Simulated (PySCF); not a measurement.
A GIAO shielding run with PySCF 2.14 (density fitting, non-relativistic, gas phase) on `C[Si]([SiH3])([SiH3])[SiH2]CCl`, C2H13ClSi4:

```
$ OMP_NUM_THREADS=1 python probes_run.py task.json out

{"job": {"kind": "nmr", "xc": "PBE0", "basis": "pcSseg-1"}, "charge": 0, "multiplicity": 1}
C     -0.967015    -1.574634    -1.571816
Si    -0.397724    -0.156765    -0.405015
Si    -1.973974    -0.044350     1.330754
Si    -0.303558     1.801317    -1.696349
Si     1.714391    -0.819074     0.367611
C      2.069322     0.252580     1.916834
Cl     1.692753     1.958834     1.542893
H     -0.274784    -1.715419    -2.397099
H     -1.043853    -2.522707    -1.047237
H     -1.942348    -1.359625    -1.998900
H     -2.071479    -1.292045     2.097591
H     -1.637060     1.005246     2.293160
H     -3.329457     0.244937     0.853024
H     -1.379251     1.854801    -2.693355
H     -0.444030     2.997675    -0.867304
H      0.950750     1.930969    -2.443516
H      2.843423    -0.564244    -0.538766
H      1.929405    -2.195264     0.847238
H      1.449878    -0.019165     2.767884
H      3.109464     0.227610     2.229033
```

Hardware: 1 thread of an Arm Neoverse V1, shared host. The job also computes population analyses, field gradients.

Problem. How large is the calculation?

Solution. 98 electrons, 219 basis functions and 1257 auxiliary functions.

Problem. How long does it take, and how much memory does it need?

Solution. 66 s of wall time, with 12 SCF cycles and 4 response iterations; peak memory 0.99 GiB. Times on a shared host scatter by some tens of per cent.
